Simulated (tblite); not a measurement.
Compound: C4H10BNSe.
Numbering: `[BH3-:1][N+:2]#[C:3][CH2:4][Se:5][CH2:6][CH3:7]` (hydrogens: H8, H9, H10 on B1; H11, H12 on C4; H13, H14 on C6; H15, H16, H17 on C7)
Bond orders are those of one Lewis drawing.

Computed with GFN2-xTB (tblite), gas phase: L-BFGS steps from a force-field or distance-geometry start until the largest atomic force falls under 0.01 eV/Å.

Step 37: E = -570.1493 eV
```
atom  x, y, z in Å  |  force x, y, z in eV/Å
B1     -3.6216    0.8829    0.5909    0.074  -0.039  -0.031
N2     -2.4335    0.1860    0.0994   -0.001  -0.020   0.017
C3     -1.5014   -0.4019   -0.2407   -0.007   0.020  -0.014
C4     -0.3098   -1.1082   -0.5650   -0.042   0.006   0.009
Se5     0.8569   -1.2367    1.0777    0.006  -0.013  -0.020
C6      2.5639   -0.6704    0.2517    0.018  -0.015  -0.005
C7      2.5572    0.7620   -0.2384    0.003   0.016   0.011
H8     -4.3037    0.0263    1.0637   -0.036   0.033  -0.011
H9     -3.2092    1.6577    1.3984   -0.010   0.007   0.005
H10    -4.1191    1.4252   -0.3473    0.006  -0.028   0.001
H11    -0.5249   -2.1265   -0.8976   -0.033   0.015   0.014
H12     0.2693   -0.5772   -1.3231   -0.008  -0.027   0.029
H13     2.7951   -1.3759   -0.5479   -0.013  -0.009  -0.022
H14     3.2877   -0.8051    1.0568    0.029   0.005  -0.006
H15     1.8457    0.9071   -1.0488   -0.009   0.017  -0.002
H16     3.5442    1.0280   -0.6118    0.014  -0.001   0.017
H17     2.2962    1.4387    0.5712    0.010   0.032   0.009
```

Step 38: E = -570.1498 eV
```
atom  x, y, z in Å  |  force x, y, z in eV/Å
B1     -3.6213    0.8825    0.5882    0.032  -0.011  -0.004
N2     -2.4345    0.1857    0.0982   -0.008  -0.020   0.022
C3     -1.5011   -0.4028   -0.2364    0.006   0.014  -0.038
C4     -0.3102   -1.1087   -0.5619   -0.027  -0.004   0.017
Se5     0.8589   -1.2370    1.0790    0.022  -0.009  -0.014
C6      2.5652   -0.6704    0.2493    0.008  -0.025  -0.002
C7      2.5575    0.7630   -0.2367    0.002   0.023   0.008
H8     -4.3066    0.0267    1.0618   -0.013   0.054  -0.020
H9     -3.2070    1.6585    1.3960   -0.026  -0.013  -0.012
H10    -4.1204    1.4264   -0.3494    0.021  -0.039   0.014
H11    -0.5258   -2.1276   -0.8919   -0.033   0.013   0.007
H12     0.2684   -0.5789   -1.3213   -0.011  -0.026   0.028
H13     2.7903   -1.3746   -0.5529   -0.007  -0.010  -0.030
H14     3.2935   -0.8088    1.0496    0.020   0.005   0.002
H15     1.8482    0.9089   -1.0486   -0.020   0.019  -0.005
H16     3.5444    1.0320   -0.6080    0.021  -0.002   0.020
H17     2.2935    1.4370    0.5741    0.013   0.031   0.007
```

Step 39: E = -570.1504 eV
```
atom  x, y, z in Å  |  force x, y, z in eV/Å
B1     -3.6206    0.8820    0.5855   -0.019   0.019   0.025
N2     -2.4360    0.1849    0.0974   -0.012  -0.019   0.025
C3     -1.5013   -0.4035   -0.2328    0.016   0.008  -0.052
C4     -0.3116   -1.1095   -0.5590   -0.002  -0.017   0.021
Se5     0.8618   -1.2383    1.0791    0.030  -0.006  -0.002
C6      2.5673   -0.6707    0.2471   -0.004  -0.017  -0.005
C7      2.5584    0.7643   -0.2350    0.001   0.020   0.004
H8     -4.3100    0.0285    1.0597    0.005   0.063  -0.024
H9     -3.2057    1.6592    1.3935   -0.034  -0.026  -0.023
H10    -4.1217    1.4270   -0.3510    0.033  -0.043   0.017
H11    -0.5281   -2.1287   -0.8864   -0.034   0.004   0.001
H12     0.2662   -0.5813   -1.3196   -0.007  -0.021   0.020
H13     2.7874   -1.3734   -0.5576    0.001  -0.008  -0.036
H14     3.2994   -0.8116    1.0435    0.012   0.003   0.007
H15     1.8503    0.9110   -1.0478   -0.024   0.019  -0.002
H16     3.5451    1.0359   -0.6047    0.024  -0.002   0.022
H17     2.2921    1.4362    0.5772    0.015   0.024   0.003
```

Step 40: E = -570.1511 eV
```
atom  x, y, z in Å  |  force x, y, z in eV/Å
B1     -3.6201    0.8816    0.5827   -0.065   0.044   0.046
N2     -2.4379    0.1834    0.0970   -0.012  -0.016   0.025
C3     -1.5016   -0.4040   -0.2294    0.020   0.001  -0.056
C4     -0.3134   -1.1107   -0.5552    0.024  -0.027   0.021
Se5     0.8659   -1.2403    1.0791    0.033  -0.004   0.012
C6      2.5699   -0.6713    0.2443   -0.005  -0.003  -0.011
C7      2.5595    0.7661   -0.2328    0.000   0.014  -0.004
H8     -4.3143    0.0318    1.0569    0.014   0.056  -0.018
H9     -3.2048    1.6595    1.3902   -0.036  -0.028  -0.023
H10    -4.1226    1.4269   -0.3527    0.041  -0.038   0.006
H11    -0.5319   -2.1300   -0.8801   -0.032  -0.009  -0.005
H12     0.2634   -0.5847   -1.3174    0.003  -0.015   0.008
H13     2.7843   -1.3722   -0.5638    0.008   0.004  -0.031
H14     3.3066   -0.8147    1.0365   -0.008  -0.002   0.000
H15     1.8525    0.9140   -1.0468   -0.020   0.019   0.008
H16     3.5465    1.0405   -0.6004    0.018  -0.006   0.025
H17     2.2911    1.4360    0.5809    0.018   0.010  -0.005
```

Question: Estimate the geometry and energy of step 41. (The exact step hangs on the optimiser's Hessian estimate; all steps are aligned on step 40, rigid shifts and turns removed.)

Answer: E = -570.1519 eV, largest force 0.109 eV/Å
```
atom  x, y, z in Å  |  force x, y, z in eV/Å
B1     -3.6210    0.8818    0.5806   -0.084   0.051   0.048
N2     -2.4407    0.1810    0.0976   -0.011  -0.012   0.024
C3     -1.5024   -0.4043   -0.2263    0.016  -0.001  -0.043
C4     -0.3162   -1.1130   -0.5515    0.044  -0.032   0.015
Se5     0.8716   -1.2447    1.0772    0.025  -0.002   0.028
C6      2.5739   -0.6717    0.2417   -0.013   0.026  -0.022
C7      2.5618    0.7684   -0.2303   -0.003  -0.001  -0.010
H8     -4.3203    0.0372    1.0536    0.012   0.033  -0.001
H9     -3.2048    1.6598    1.3863   -0.031  -0.015  -0.008
H10    -4.1233    1.4259   -0.3543    0.041  -0.021  -0.018
H11    -0.5391   -2.1317   -0.8740   -0.026  -0.023  -0.008
H12     0.2587   -0.5896   -1.3163    0.017  -0.010  -0.005
H13     2.7844   -1.3703   -0.5695    0.018   0.014  -0.032
H14     3.3142   -0.8166    1.0304   -0.021  -0.009   0.000
H15     1.8547    0.9179   -1.0443   -0.015   0.017   0.015
H16     3.5488    1.0451   -0.5966    0.014  -0.008   0.024
H17     2.2926    1.4367    0.5848    0.019  -0.006  -0.007
```

The energy changes by -0.0008 eV. The first-order estimate −F·Δx gives -0.0011 eV and the mean of the old and new forces, exact on a quadratic surface, -0.0008 eV. The step makes an angle of 75° with the force vector and moves no atom by more than 0.010 Å.

What follows is the cost of the whole relaxation. The run took 0.85 s wall on one thread, Arm Neoverse V2 (aarch64), shared host with 32 logical CPUs at a one-minute load of 16.
